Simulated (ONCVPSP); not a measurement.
Transferability test, ONCV potential for Ir

| Item | Value |
| --- | --- |
| Element | iridium (Ir) |
| Generator | ONCVPSP 4.0.1 |
| Type | optimised norm-conserving Vanderbilt (ONCV) |
| Functional | PBEsol |
| Relativity | scalar-relativistic |
| Frozen core | [Kr] 4d10 |
| Valence charge | 31 |
| Reference configuration | 4f14 5s2 5p6 5d7.5 6s1.5 |
| Partial waves | 5s+6s: rc 1.80 bohr, ncon 3, nbas 6, qcut 6.6 1/bohr, 2 projectors; 5p: rc 1.65 bohr, ncon 4, nbas 7, qcut 8.6 1/bohr, 2 projectors, debl 3.5 Ha; 5d: rc 1.80 bohr, ncon 4, nbas 9, qcut 7.6 1/bohr, 3 projectors, debl 3.2 Ha; 4f: rc 0.90 bohr, ncon 5, nbas 10, qcut 22.1 1/bohr, local |
| Local potential | the f channel |
| Core correction | Teter function fitted to the true core (icmod 2), fcfact 0.82 |

Energies are relative to the spin-unpolarised reference configuration 4f14 5s2 5p6 5d7.5 6s1.5; without spin polarisation the order of configurations can differ from experiment.

| valence configuration | charge | ΔE all-electron (eV) | error AE − PS (meV) |
| --- | --- | --- | --- |
| 4f14 5s2 5p6 5d7 6s2 | 0 | 0.278 | +0.2 |
| 4f14 5s2 5p6 5d7 6s1 | +1 | 10.207 | -1.6 |
| 4f14 5s2 5p6 5d7 6s0 | +2 | 27.703 | -12 |
| 4f14 5s2 5p6 5d7 6s0 6p2 | 0 | 11.393 | -2.7 |

Levels in the configuration 4f14 5s2 5p6 5d7 6s0:

```json
{"level": "4f", "all-electron (eV)": "-79.907", "pseudo (eV)": "-80.099"}
{"level": "5s", "all-electron (eV)": "-115.727", "pseudo (eV)": "-115.798"}
{"level": "5p", "all-electron (eV)": "-72.450", "pseudo (eV)": "-72.463"}
{"level": "5d", "all-electron (eV)": "-24.442", "pseudo (eV)": "-24.439"}
```

Note: ghosts flagged at negative energy: s at -952.2 eV, p at -486.7 eV; GHOST(+) flagged for s at 109.1 eV, d at 179.2 eV. A true bound ghost makes a file unfit for plane-wave use.

The ONCVPSP run behind this took 5.3 s of wall time on one thread (processor not recorded).
